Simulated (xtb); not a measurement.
I$_{4}$Ti, charge +1, doublet, geometry from GFN2-xTB (such geometries of metal compounds can be far from the true shape) (the multiplicity is a formal guess), atoms displaced at random by about 0.06 Å a coordinate; GFN2-xTB (xtb).

A correct input:

Here is a job for xtb.
```
$ xtb mol.xyz --gfn 2 --chrg 1 --uhf 1 --opt --json

# file mol.xyz
5

Ti    -0.02484657    -0.00211000     0.08177684
I      2.06502050    -0.60325736    -1.48809064
I      0.64805127     0.46949643     2.42394592
I     -1.24884033     2.24146105    -0.91846439
I     -1.77088670    -2.04416775     0.02380417
```

It converges to -16.55471 Eh.

Edit:
```diff
-$ xtb mol.xyz --gfn 2 --chrg 1 --uhf 1 --opt --json
+$ xtb mol.xyz --gfn 2 --chrg 1 --uhf 1 --opt --charge=0 --json
```

### Question
Predict the outcome of the edited job.

### Answer
An option is misspelt. The program ignores the option; the run is otherwise unchanged.

Edit:
```diff
-$ xtb mol.xyz --gfn 2 --chrg 1 --uhf 1 --opt --json
+$ xtb mol.xyz --gfn 3 --chrg 1 --uhf 1 --opt --json
```

### Question
Predict the outcome of the edited job.

### Answer
--gfn 3 names no method. The program accepts it and gives the same energy as the correct input, -16.55471 Eh, so here the slip does no harm.

Edit:
```diff
-$ xtb mol.xyz --gfn 2 --chrg 1 --uhf 1 --opt --json
+$ xtb mol.xyz --gfn 2 --chrg 1 --uhf 1 --opt --alpb dmmf --json
```

### Question
Predict the outcome of the edited job.

### Answer
The solvent name is misspelt. The program stops before any SCF cycle: `-1- solv_model_loadInternalParam: solvent: 'dmmf' is not parametrized`.
